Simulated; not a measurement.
PBE against PBE0 for TeCl4. Each level is taken at its own relaxed geometries (where no basis is named, def2-TZVP with def2 ECPs; DFT functionals carry a dispersion term only where D3 is named).

The structure compared is the lowest at PBE0 among those that both levels reach and that pass the checks made (modes over 15 cm⁻¹, clear bonding, no singlet with degenerate open orbitals and, where defined, T1 under 0.022 for singlets or 0.03 for open shells and <S²> within 0.1 of the pure value). Its geometry at PBE0:

```xyz
5

Te    -0.0007     0.0060     0.6033
Cl     1.0928    -1.4034    -0.8457
Cl     1.9159     1.5057     0.5462
Cl    -1.0910     1.3862    -0.8760
Cl    -1.9172    -1.4945     0.5721
```
Charge 0, spin multiplicity 1.

```tsv
quantity	PBE	r2SCAN	B3LYP (VWN5)	PBE0	PBE − PBE0
shortest Cl–Te bond of the singlet (Å)	2.338	2.314	2.329	2.298	+0.040
longest Cl–Te bond of the singlet (Å)	2.466	2.448	2.470	2.434	+0.032
highest mode of the singlet (cm⁻¹)	357	375	367	390	-34
harmonic zero-point energy of the singlet (kcal/mol)	2.66	2.83	2.74	2.92	-0.26
```

Singlets are unrestricted at PBE, r2SCAN, B3LYP (VWN5), PBE0. Only some starts were tried; other isomers or loose complexes may lie lower. Multiplicity 3 is left out (borderline bonding at PBE0). Multiplicity 5 is left out (borderline bonding at PBE0). Modes are matched by rank, not by symmetry. 

PBE0 is itself an approximate functional, so these are differences between two approximations. Differences are taken before rounding.
Spin–orbit coupling is left out, which matters for heavy atoms.
Bonds are judged by distance (1.2 times the sum of covalent radii, 1.32 for bridging hydrogen, 1.5 where pieces are held stiffly; atoms across a flat four-ring of two O, N, S or halogen bridges, and doubly bridged s-block atoms, are not joined).
